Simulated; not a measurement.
Input:

Input:
```yaml
crystal:
  periodic: [false, false, false]
  atoms:
    - {symbol: C, position_ang: [-0.00000000, -0.00000000, -1.28727519]}
    - {symbol: C, position_ang: [0.00000000, 0.00000000, 0.00000000]}
    - {symbol: C, position_ang: [0.00000000, 0.00000000, 1.28727519]}
basis:
  gaussian:
    orbitals: STO-3G
magnetization: {spin_polarized: false}
correlation: {method: ccsd_t, electrons: outside_noble_gas}
```

### Question
Predict the final energy.

### Answer
-112.11680 Eh (CCSD(T)/STO-3G). The basis has 15 functions.
